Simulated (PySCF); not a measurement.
Magnetic shielding above rings: a mixed set.

Definitions: NICS(0) = −σiso at the ring centroid; NICS(1) = −σiso and NICS(1)zz = −σzz at ±1 Å along the ring normal z. Level: GIAO PBE0/pcSseg-1 (PySCF, non-relativistic, gas phase) on the GFN2-xTB geometries, one conformer each. Atom numbers follow the mapped SMILES.

Task: Order these rings by mean NICS(1)zz, lowest (most negative) first (ppm).
A. ring C3–C4–C5 in `[SiH3:1][CH2:2][C@@H:3]1[CH2:4][C@@:5]12[CH2:6][C@@H:7]2[S:8][SiH3:9]`
B. ring N3–C4–C5–C6–N8 in `[CH3:1][CH2:2][N:3]1[CH2:4][CH2:5][C@@H:6]([CH3:7])[N:8]1[SiH3:9]`
C. ring C3–C4–C5–C6–C7–C12 in `[CH2:1]=[N:2][c:3]1[cH:4][cH:5][cH:6][c:7]2[cH:8][cH:9][cH:10][n:11][c:12]12`
D. ring N4–Si5–N6–Si7 in `[CH3:1][CH:2]([CH3:3])[N:4]1[SiH2:5][NH:6][SiH2:7]1`
E. ring C2–C3–Si4–O5–Si6 in `[F:1][C@@H:2]1[CH2:3][SiH2:4][O:5][SiH2:6]1`
F. ring C4–C5–C6–C7–O10 in `[CH3:1][C@@H:2]([F:3])[C@H:4]1[CH:5]=[CH:6][C@@H:7]([CH2:8][F:9])[O:10]1`
G. ring C5–S6–N7–N8–C9 in `[CH3:1][O:2][C:3](=[O:4])[c:5]1[s:6][n:7][n:8][c:9]1[C:10]([F:11])([F:12])[F:13]`

Result: G (-29.4), C (-27.6), A (-19.0), B (-7.0), F (-5.9), E (-1.6), D (0.2).

| SMILES | ring | NICS(0) | NICS(1) | NICS(1)zz | HOMA | rms pucker (Å) | ring atoms with four or more neighbours |
| --- | --- | --- | --- | --- | --- | --- | --- |
| COC(=O)c1snnc1C(F)(F)F | 5-membered ring with 2 N and S; formal bonds all aromatic | -11.3 | -13.0 | -29.4 | – | 0.00 | 0 |
| C=Nc1cccc2cccnc12 | 6-membered carbocycle; formal bonds all aromatic | -8.7 | -11.1 | -27.6 | 0.84 | 0.01 | 0 |
| [SiH3]C[C@@H]1C[C@@]12C[C@@H]2S[SiH3] | 3-membered carbocycle; formal bonds all single | -40.4 | -6.9 | -19.0 | – | 0.00 | 3 |
| CCN1CC[C@@H](C)N1[SiH3] | 5-membered ring with 2 N; formal bonds all single | -7.9 | -3.8 | -7.0 | – | 0.15 | 3 |
| C[C@@H](F)[C@H]1C=C[C@@H](CF)O1 | 5-membered ring with O; formal bonds 1 double, 4 single | -5.3 | -3.2 | -5.9 | – | 0.04 | 2 |
| F[C@@H]1C[SiH2]O[SiH2]1 | 5-membered ring with O and 2 Si; formal bonds all single | -5.0 | -2.8 | -1.6 | – | 0.14 | 4 |
| CC(C)N1[SiH2]N[SiH2]1 | 4-membered ring with 2 N and 2 Si; formal bonds all single | -8.0 | -1.5 | 0.2 | – | 0.02 | 2 |

NICS(0) gives another order. The isotropic NICS(1) gives the same order. HOMA uses Krygowski's 1993 parameters; it is left out where a ring has a four-coordinate atom, a triple bond, no multiple bond or a kind of bond without parameters. NICS(1) and NICS(1)zz are means over the two faces.

Cost: 7 timed runs behind this (PBE0/pcSseg-1 NMR shielding; inputs of 13 to 25 atoms) needed 18 s to 3.6 min of wall time each (median 77 s), on one thread of various AMD EPYC and Arm Neoverse processors (where recorded). Some hosts were shared with other jobs, which can slow a run.
